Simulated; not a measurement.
Reactions of C₂H₅AlS, SMILES `C=[C]([AlH2])S`.

Gas-phase electronic energies from the program, PBE0-D4/def2-TZVP geometries. CBS: MP2 limit from def2 TZ/QZ plus the TZ coupled-cluster correction, frozen cores. This one scheme is used for every species. Functionals use def2-TZVPP. Each species was taken in one conformer, which may not be the lowest. Close contacts that the SMILES don't draw, and that count in the energies: S···Al 2.61 Å in `[CH2]1[AlH][CH2]S1`.

```
                                                        reaction  CCSD(T)/CBS(def2) (kcal/mol)
                         `C=[C]([AlH2])S` → `[CH2]1[AlH][CH2]S1`                         -12.2
`C=[C]([AlH2])S` + `C[NH][AlH2]` → `C[N]([AlH2])[AlH2]` + `C=CS`                         -15.8
         `C=[C]([AlH2])S` + `OB1CC1` → `[AlH2][O]B1CC1` + `C=CS`                         -30.2
                  `C=[C]([AlH2])S` + H₂O → `[OH][AlH2]` + `C=CS`                             ?
                 `C=[C]([AlH2])S` + NH₃ → `C=[C](N)[AlH2]` + H₂S                           4.7
```

(1) Fill in the missing values. (An estimate is asked.)

Largest T1 diagnostic: 0.013, for `[AlH2][O]B1CC1`.

Answers

(1) The program gave: `C=[C]([AlH2])S` + H₂O → `[OH][AlH2]` + `C=CS`: -28.6 kcal/mol.

Wall-clock times of runs on species here (3 to 11 atoms): PBE0-D4/def2-TZVPP single point (12 runs), 0.2 to 4.8 s each; PBE0-D4/def2-TZVP vibrational analysis (11 runs), 0.8 s to 3.5 min each. They ran on 2 to 4 threads of various AMD EPYC, Arm Neoverse and Intel Xeon processors (where recorded). Some hosts were shared with other jobs. The program was a development build.
